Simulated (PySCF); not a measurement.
Two structures of CH7ClOSi, closed shell, reached by relaxing down either side of one saddle point (PBE0-D4/def2-TZVP). Energies are electronic, without zero-point energy. Program: PySCF 2.14 with density fitting (its default auxiliary sets; JK sets also for MP2 and CCSD(T)). Basis: def2-TZVPP and def2-QZVPP. Cores are frozen in the correlated methods. Extrapolation: Hartree–Fock as exp(−7.88 √X), correlation as X^−2.97. First:

Si1  (-1.075, -0.544, 0.948)
O2  (0.132, 0.154, 0.053)
C3  (0.611, -0.425, -1.148)
H4  (-1.291, 0.357, 2.100)
H5  (-2.307, -0.671, 0.125)
H6  (-0.656, -1.898, 1.395)
H7  (0.874, 1.723, 0.347)
Cl8  (1.496, 2.867, 0.435)
H9  (1.392, 0.223, -1.547)
H10  (1.035, -1.417, -0.962)
H11  (-0.191, -0.510, -1.888)
(Å)

Second:

```
11
angstrom
Si -0.6902 0.4202 1.7940
O -0.4140 0.1092 -1.2709
C 0.6647 -0.7542 -1.5554
H -0.8267 0.5366 3.2664
H -1.9942 0.6576 1.1437
H -0.1104 -0.8950 1.4502
H -0.0724 1.0047 -1.2010
Cl 0.6320 1.9086 1.2276
H 1.4442 -0.7082 -0.7856
H 0.2662 -1.7688 -1.5812
H 1.1183 -0.5380 -2.5294
```

Task: Which bonds change from the first to the second?

Result: CH₆OSi ([CH3][O][SiH3]) + HCl → SiH₃Cl ([SiH3][Cl]) + CH₄O ([CH3][OH]); bonds formed: Si1–Cl8, O2–H7; bonds broken: Si1–O2, H7–Cl8.

Task: Give the saddle point's structure and its height above each. (To be estimated.)

Result: Computed: 77.5 kJ/mol above the first and 74.9 kJ/mol above the second (CCSD(T) at an estimated basis limit (MP2 extrapolated from triple and quadruple zeta, plus CCSD(T) − MP2 in triple zeta)).
```xyz
11
angstrom
Si -0.9564 0.2533 0.9436
O 0.6326 0.1282 0.0210
C 0.8973 -0.8054 -1.0347
H -0.8957 0.5255 2.3923
H -2.1611 0.6195 0.1700
H -1.0091 -1.2553 0.9032
H 0.8120 1.1032 -0.1556
Cl -0.2027 2.5464 0.5998
H 1.9758 -0.8771 -1.1626
H 0.4894 -1.7630 -0.7203
H 0.4179 -0.4755 -1.9567
```

No T1 diagnostic of these runs exceeds 0.011.

Hydrogen chloride, the by-product of chloride precursors, can attack films and sites by steps of this kind.

Labels in which every atom is bracketed show which atoms are joined, not bond orders.

For scale, one of the runs: CCSD(T)/def2-TZVPP, 244 basis functions, launched by `OMP_NUM_THREADS=4 python run.py`. The run took 21 min on 4 CPU threads of an Arm Neoverse V1 (shared host), with 4.9 GiB of host memory at its peak.
